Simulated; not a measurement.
Results of a calculation; reference values are marked as such.
Neutral uranium, 92 electrons, occupied as [Rn] 5f3 6d1 7s2.

Code: a radial shooting solver on a logarithmic mesh with Libxc functionals. Model: scalar-relativistic Kohn-Sham, PBE, spin-polarised, spherical densities, finite nucleus; open shells are filled with parallel spins first (spin-orbit coupling, left out, can overturn this in heavy ions); Fermi nuclear charge, rms radius 5.8571 fm.

Energy parts (eV):
part                       energy
total                  -760869.84
kinetic                 893536.86
electron-nucleus      -1924874.45
Hartree                 283302.90
exchange-correlation    -12835.16

Orbitals (lengths in bohr, moments of r in powers of bohr):
1s up: occ. 1; eigenvalue (eV) -115919.4; <1/r> 122.5; <r> 0.01366; <r^4> 1.961e-07
1s down: occ. 1; eigenvalue (eV) -115919.4; <1/r> 122.5; <r> 0.01366; <r^4> 1.961e-07
2s up: occ. 1; eigenvalue (eV) -21676.91; <1/r> 28.89; <r> 0.05733; <r^4> 0.00002685
2s down: occ. 1; eigenvalue (eV) -21676.89; <1/r> 28.89; <r> 0.05733; <r^4> 0.00002685
2p up: occ. 3; eigenvalue (eV) -18023.36; <1/r> 24.15; <r> 0.05340; <r^4> 0.00002441
2p down: occ. 3; eigenvalue (eV) -18023.35; <1/r> 24.15; <r> 0.05340; <r^4> 0.00002441
3s up: occ. 1; eigenvalue (eV) -5473.489; <1/r> 10.65; <r> 0.1479; <r^4> 0.0009469
3s down: occ. 1; eigenvalue (eV) -5473.233; <1/r> 10.66; <r> 0.1479; <r^4> 0.0009469
3p up: occ. 3; eigenvalue (eV) -4458.537; <1/r> 9.319; <r> 0.1521; <r^4> 0.001128
3p down: occ. 3; eigenvalue (eV) -4458.271; <1/r> 9.320; <r> 0.1521; <r^4> 0.001128
3d up: occ. 5; eigenvalue (eV) -3574.439; <1/r> 8.647; <r> 0.1383; <r^4> 0.0008712
3d down: occ. 5; eigenvalue (eV) -3574.229; <1/r> 8.647; <r> 0.1383; <r^4> 0.0008711
4s up: occ. 1; eigenvalue (eV) -1394.642; <1/r> 4.649; <r> 0.3203; <r^4> 0.01915
4s down: occ. 1; eigenvalue (eV) -1394.466; <1/r> 4.649; <r> 0.3203; <r^4> 0.01915
4p up: occ. 3; eigenvalue (eV) -1062.848; <1/r> 4.093; <r> 0.3449; <r^4> 0.02658
4p down: occ. 3; eigenvalue (eV) -1062.702; <1/r> 4.092; <r> 0.3449; <r^4> 0.02657
4d up: occ. 5; eigenvalue (eV) -727.8006; <1/r> 3.697; <r> 0.3580; <r^4> 0.03346
4d down: occ. 5; eigenvalue (eV) -727.6411; <1/r> 3.697; <r> 0.3580; <r^4> 0.03344
4f up: occ. 7; eigenvalue (eV) -372.7117; <1/r> 3.353; <r> 0.3546; <r^4> 0.03876
4f down: occ. 7; eigenvalue (eV) -372.4592; <1/r> 3.353; <r> 0.3546; <r^4> 0.03868
5s up: occ. 1; eigenvalue (eV) -309.9585; <1/r> 2.093; <r> 0.6678; <r^4> 0.3479
5s down: occ. 1; eigenvalue (eV) -309.0769; <1/r> 2.096; <r> 0.6670; <r^4> 0.3460
5p up: occ. 3; eigenvalue (eV) -207.5840; <1/r> 1.806; <r> 0.7519; <r^4> 0.5745
5p down: occ. 3; eigenvalue (eV) -206.3979; <1/r> 1.810; <r> 0.7506; <r^4> 0.5703
5d up: occ. 5; eigenvalue (eV) -99.5052; <1/r> 1.495; <r> 0.8842; <r^4> 1.193
5d down: occ. 5; eigenvalue (eV) -97.9766; <1/r> 1.500; <r> 0.8821; <r^4> 1.183
5f up: occ. 3; eigenvalue (eV) -3.9900; <1/r> 0.9117; <r> 1.486; <r^4> 19.64
5f down: occ. 0; eigenvalue (eV) -2.2535; <1/r> 0.9003; <r> 1.528; <r^4> 26.73
6s up: occ. 1; eigenvalue (eV) -48.4371; <1/r> 0.8952; <r> 1.471; <r^4> 8.381
6s down: occ. 1; eigenvalue (eV) -46.5971; <1/r> 0.8927; <r> 1.475; <r^4> 8.491
6p up: occ. 3; eigenvalue (eV) -23.8488; <1/r> 0.7112; <r> 1.816; <r^4> 20.70
6p down: occ. 3; eigenvalue (eV) -22.2267; <1/r> 0.7060; <r> 1.828; <r^4> 21.50
6d up: occ. 1; eigenvalue (eV) -2.6877; <1/r> 0.4070; <r> 3.193; <r^4> 291.8
6d down: occ. 0; eigenvalue (eV) -1.7549; <1/r> 0.3788; <r> 3.479; <r^4> 466.3
7s up: occ. 1; eigenvalue (eV) -4.4653; <1/r> 0.3124; <r> 4.008; <r^4> 510.2
7s down: occ. 1; eigenvalue (eV) -3.8298; <1/r> 0.2992; <r> 4.175; <r^4> 615.2

The highest occupied level is 6d up at -2.688 eV. The electron density at the nucleus is 6.766e+06 e/bohr^3 (large components only). Spin moment in Bohr magnetons: 4.

Cost: the calculation behind this took 5.9 s (wall time) on one thread (processor not recorded).
